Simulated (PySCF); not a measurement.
HClOPb (SMILES [OH][Pb][Cl]), singlet, geometry from GFN2-xTB (such geometries of metal compounds can be far from the true shape) (core potentials on Pb), with bond 2-1 at 1.8 times its length.

The PySCF input:
```python
from pyscf import gto, scf, mcscf
import numpy

mol = gto.M(
    atom='''
Pb   -0.011427   -0.166387    0.369869
Cl    0.880612    3.128434   -2.497976
O    -0.774196   -1.529718   -1.078538
H    -1.099926   -2.407710   -0.903527
''',
    basis='def2-svp',
    ecp={'Pb': 'def2-svp'},
    charge=0,
    spin=0,
    verbose=4,
)

mf = scf.RHF(mol)
mf.kernel()
mc = mcscf.CASSCF(mf, 7, 6)
mc.fix_spin_(ss=0.0)
mc.kernel()
occ = numpy.linalg.eigvalsh(mc.fcisolver.make_rdm1(mc.ci, mc.ncas, mc.nelecas))[::-1]
ss = mc.fcisolver.spin_square(mc.ci, mc.ncas, mc.nelecas)[0]
print('natural occupations', occ.round(4), ' <S^2>', round(ss, 4))
```

What total energy does PySCF with CASSCF(6,7)/def2-SVP give?

-19770.8893 eV

Predict the SCF-reference HOMO-LUMO gap from CASSCF(6,7)/def2-SVP.

4.95 eV

Predict the number of basis functions from CASSCF(6,7)/def2-SVP.

63

What SCF-reference HOMO energy does CASSCF(6,7)/def2-SVP give?

-6.95 eV

Predict the natural occupations of the active orbitals from CASSCF(6,7)/def2-SVP.

1.99, 1.98, 1.49, 0.51, 0.01, 0.01, 0.01

Predict the SCF-reference dipole moment from CASSCF(6,7)/def2-SVP.

17.08 D
